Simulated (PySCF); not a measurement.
Lowest empty level (eV) of eight silicon and germanium compounds: PBE beside PBE0, computed with PySCF for isolated molecules in the bases named; differences from unrounded values. The eight are the first of their class met in an unordered collection, after screening for sound electronic states; none was chosen by its value. Each molecule has one DFT geometry for both levels.

```tsv
molecule	basis	PBE0	PBE	difference
Si(H)2(Et)(NH2) (C₂H₉NSi), SMILES C([SiH2]N)C	def2-TZVP	0.58	-0.25	-0.83
C2H9FSi2, SMILES CC[SiH2][SiH2]F	def2-TZVP	-0.54	-1.40	-0.86
Si(F)(OH)2(NH2) (FH4NO2Si), SMILES N[Si](O)(O)F	def2-TZVP	0.48	-0.40	-0.89
C₄H₉NSi, SMILES C#CCC[SiH2]N	def2-TZVP	0.42	-0.42	-0.84
CH₅Cl₂NSi, SMILES CN[SiH](Cl)Cl	def2-TZVP	0.36	-0.56	-0.91
Si(NH2)4 (H₈N₄Si), SMILES N[Si](N)(N)N	def2-TZVP	0.78	-0.03	-0.81
C3H10ClNSi, SMILES CN(C)[Si@H](Cl)C	def2-TZVP	1.07	0.26	-0.81
C3H12Si3, SMILES [SiH3]C[C@H]1C[SiH2][SiH2]1	def2-TZVP	-0.09	-0.90	-0.82
```

PBE lies below PBE0 in 8 and above it in 0 of the eight; the mean signed difference is -0.85 and the largest -0.91 eV.
